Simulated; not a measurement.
Reaction (substitution at a C–C bond): `FC(Cl)C(F)(F)Br` + `BO` → `BOC(F)Cl` + `FC(F)Br`

Computed with an electronic-structure code on PBE0-D4/def2-TZVP structures; ΔE is electronic, products minus reactants. CCSD(T)/CBS is the MP2 limit (def2-TZVPP, def2-QZVPP) plus CCSD(T) − MP2 in def2-TZVPP, frozen cores. This one scheme is used for every species. Functionals use def2-TZVPP. For Br outer-core shells are correlated without core-valence functions, which leaves a few kJ/mol of doubt a bond. Scalar relativity is left out up to krypton. Each species was taken in one conformer, which may not be the lowest.

CCSD(T)/CBS gives +17.7 kJ/mol.

Another level gave +0.2 kJ/mol. Which?
A. HF/def2-TZVPP
B. RPA@PBE/def2-TZVPP
C. B2PLYP/def2-TZVPP
D. BHLYP/def2-TZVPP

D. BHLYP 0.2, RPA@PBE/def2-TZVPP 13.7, B2PLYP 6.3, HF/def2-TZVPP -7.5 kJ/mol.

Largest T1 diagnostic among the species: 0.014.

The D4 term adds +7.2 kJ/mol with B3LYP and +3.8 kJ/mol with PBE0; it sums over pairs of atoms, weighted by their polarisabilities, and B3LYP, whose exchange is more repulsive, gets the larger term. Leaving LDA and LC-ωPBE aside and taking each functional with its dispersion term where it has one, the values, not all of them listed here, spread over 8.1 kJ/mol, from B2PLYP to ωB97M-V. LDA lies +7.7 kJ/mol from PBE without D4.

B3LYP here is the variant with VWN-RPA as its local correlation; programs differ in this.

CCSD(T)/CBS has its own doubt, a few kJ/mol and more with outer-core shells, so smaller differences from it don't rank the levels.

Wall-clock times of runs on species here (5 to 8 atoms): PBE0-D4/def2-TZVPP single point (4 runs), 0.65 to 8 s each on 2 to 4 threads; PBE0-D4/def2-TZVP vibrational analysis (4 runs), 13 s to 2.7 min each on 2 to 4 threads, plus one NVIDIA H100 GPU for one of the runs. They ran on AMD EPYC 7R13 or Arm Neoverse V1 (where recorded). Some hosts and some GPUs were shared, so the times are rough. The program was a development build.
